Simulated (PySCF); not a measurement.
**Telling isomers of C11H7P apart by NMR**

- structure optimised with GFN2-xTB
- GIAO PBE0/pcSseg-1 shieldings
- program: PySCF 2.14
- no relativistic terms, a single conformation, gas phase, averaged over atoms made equivalent by symmetry, fast rotation or ring inversion

δ = σ(ref) − σ, references computed at the same level: $^{1}$H, $^{13}$C against TMS. Splittings of carbon signals by F and P are missing where no couplings were computed. Where no couplings were computed, multiplicities follow the n + 1 count of equivalent neighbours, and m marks all less simple cases (inequivalent or close neighbours, rings, F or P nearby). Shifts are as computed. Against solution values, carbons near 30 ppm lie about +3 ppm off and those near 130 ppm about +5 ppm. Of 1211 compounds with measured shifts, 218 miss one by over three times the rms of a fit or turn the order of signals round; such compounds aren't used in these exercises.

(1) Tabulate the signals of `C#Cc1ccpc2ccccc12`, `C#Cc1cpcc2ccccc12` and their relative energies.

(2) What is the quickest way to tell C#Cc1ccpc2ccccc12 from C#Cc1cpcc2ccccc12?

Answers

(1) 
```json
{"SMILES": "C#Cc1ccpc2ccccc12", "carbon types": "4×C 7×CH", "δC": "168.2, 160.2, 141.2, 140.9, 138.7, 136.5, 135.3, 130.1, 126.3, 96.3, 89.2", "δH": "9.58 (m, 1H), 9.24 (m, 1H), 8.75 (m, 1H), 8.61 (m, 1H), 8.17 (m, 1H), 7.94 (m, 1H), 3.51 (s, 1H)", "E rel. (kcal/mol)": "0.0"}
{"SMILES": "C#Cc1cpcc2ccccc12", "carbon types": "4×C 7×CH", "δC": "172.5, 161.2, 139.0, 137.0, 135.3, 134.9, 134.0, 133.5, 131.3, 94.5, 88.3", "δH": "9.89 (m, 1H), 9.40 (m, 1H), 9.15 (d, 1H), 8.12 (m, 1H), 8.04 (m, 1H), 8.00 (m, 1H), 3.41 (s, 1H)", "E rel. (kcal/mol)": "1.1"}
```

Energies are electronic energies at PBE0/pcSseg-1 on these geometries, without zero-point or thermal terms, each for the one conformer computed, which needn't be the lowest.

(2) Both give the same number of carbon signals, with the same numbers of each carbon type, so the positions decide. The first has a ring-fusion aromatic carbon (C) at 160.2 ppm, the second an aromatic CH at 161.2 ppm. Their most deshielded carbons lie at 168.2 and 172.5 ppm.

Timing: of two timed runs behind this (PBE0/pcSseg-1 NMR shielding; inputs of 19 atoms), the shorter took 55 s of wall time and the longer 62 s, on one thread of Arm Neoverse V1 or Arm Neoverse V2. The hosts were shared with other jobs, which can slow a run.
